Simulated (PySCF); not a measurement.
Al(H)(Cl)2(OH2) (AlCl2H3O), SMILES O.[AlH]([Cl])[Cl] (of its parts, which are bonded in the computed structure), neutral, multiplicity 1.

Geometry: PBE0-D3(BJ)/def2-SVP.

The numbers are results of TDDFT-B3LYP/def2-SVPD (PySCF), not measurements.

Vertical excitations. The molecule is in vacuum. State labels are in the subgroup Cs.

**Question.** Give excitation energies, oscillator strengths and character. (Estimate from the structure and the level; the computed values follow.)

**Answer.** 
```tsv
state	symmetry	energy (eV)	λ (nm)	f	main pairs
S1	A'	6.50	191	0.034	HOMO→LUMO 98 %
S2	A"	6.52	190	0.008	HOMO−1→LUMO 99 %
S3	A"	6.84	181	0.001	HOMO−2→LUMO 97 %
S4	A'	7.10	175	0.114	HOMO−3→LUMO 95 %
S5	A'	7.45	167	0.076	HOMO→LUMO+1 61 %, HOMO−4→LUMO 34 %
S6	A"	7.50	165	0.019	HOMO−1→LUMO+1 92 %
S7	A'	7.55	164	0.021	HOMO−4→LUMO 62 %, HOMO→LUMO+1 32 %
S8	A"	7.83	158	0.011	HOMO−2→LUMO+1 87 %
S9	A'	8.04	154	0.030	HOMO−3→LUMO+1 87 %
S10	A"	8.07	154	0.061	HOMO−5→LUMO 78 %, HOMO→LUMO+2 17 %
T1	A'	6.33	196	0	HOMO→LUMO 98 %
T2	A"	6.46	192	0	HOMO−1→LUMO 99 %
T3	A"	6.67	186	0	HOMO−2→LUMO 98 %
T4	A'	6.82	182	0	HOMO−3→LUMO 96 %
```
Triplets are in the Tamm–Dancoff approximation, which puts them higher than full response would, so one can lie above its singlet here.
